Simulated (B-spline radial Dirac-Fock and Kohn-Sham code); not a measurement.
How the binding energies of Dy³⁺ add up

System: dysprosium as Dy³⁺ in the configuration [Xe] 4f9, inside a Watson sphere of charge -3 and radius 2.4 Å (a model of the Madelung potential; inside it an electron's potential energy is raised by 18.0 eV); nuclear rms radius 5.2218 fm (A = 164).

These are calculated numbers from a B-spline atomic structure program; the model is Dirac-Fock energy differences between relaxed states, corrected for Breit and QED terms. Correlation energy is missing from these numbers. Energies are counted from the vacuum level.

All terms are in eV, carry their sign (relaxation lowers the binding energy) and add up to the binding energy; ⟨r⟩ is the mean radius of the orbital in the initial state.

| subshell | −ε (Koopmans) | relaxation | Gaunt | retardation | self-energy | vacuum polarisation | binding energy | ⟨r⟩ (bohr) |
| --- | --- | --- | --- | --- | --- | --- | --- | --- |
| K (1s) | 54123.7 | -79.42 | -172.33 | 15.14 | -98.05 | 16.51 | 53805.5 | 0.021 |
| L1 (2s) | 9147.1 | -45.86 | -17.87 | 1.20 | -13.36 | 2.10 | 9073.3 | 0.089 |
| L2 (2p1/2) | 8678.7 | -49.96 | -31.10 | 3.42 | 0.31 | 0.03 | 8601.4 | 0.074 |
| L3 (2p3/2) | 7876.4 | -47.68 | -21.85 | 4.40 | -0.78 | -0.09 | 7810.4 | 0.081 |
| M1 (3s) | 2101.1 | -24.57 | -3.01 | 0.16 | -2.98 | 0.45 | 2071.2 | 0.233 |
| M2 (3p1/2) | 1896.9 | -25.36 | -5.47 | 0.54 | 0.02 | 0.01 | 1866.7 | 0.223 |
| M3 (3p3/2) | 1727.2 | -24.26 | -3.62 | 0.78 | -0.18 | -0.02 | 1699.9 | 0.237 |
| M4 (3d3/2) | 1381.0 | -26.48 | -2.17 | 0.17 | 0.23 | -0.02 | 1352.7 | 0.209 |
| M5 (3d5/2) | 1344.4 | -26.07 | -1.38 | 0.18 | 0.13 | -0.02 | 1317.2 | 0.214 |
| N1 (4s) | 453.1 | -9.60 | -0.59 | 0.03 | -0.69 | 0.11 | 442.3 | 0.530 |
| N2 (4p1/2) | 370.8 | -9.31 | -1.08 | 0.11 | 0.02 | 0.00 | 360.5 | 0.541 |
| N3 (4p3/2) | 332.4 | -8.56 | -0.66 | 0.16 | -0.03 | -0.01 | 323.3 | 0.570 |
| N4 (4d3/2) | 195.7 | -7.95 | -0.25 | 0.02 | 0.05 | -0.01 | 187.6 | 0.603 |
| N5 (4d5/2) | 188.6 | -7.69 | -0.10 | 0.02 | 0.03 | -0.01 | 180.9 | 0.614 |
| N6,7 (4f) | 27.96 | -5.51 | 0.14 | -0.02 | 0.03 | 0.00 | 22.59 | 0.788 |
| O1 (5s) | 71.57 | -1.16 | -0.08 | 0.00 | -0.11 | 0.02 | 70.24 | 1.297 |
| O2 (5p1/2) | 45.91 | -0.99 | -0.13 | 0.01 | 0.01 | 0.00 | 44.82 | 1.433 |
| O3 (5p3/2) | 40.47 | -0.82 | -0.07 | 0.02 | 0.00 | 0.00 | 39.60 | 1.518 |

For the deepest level, K (1s), the Breit terms make up -0.292 % of the binding energy, QED -0.152 % and orbital relaxation -0.148 %.

Spin-orbit splittings: 2p 790.9 eV, 3p 166.8 eV, 3d 35.51 eV, 4p 37.19 eV, 4d 6.70 eV, 5p 5.22 eV.
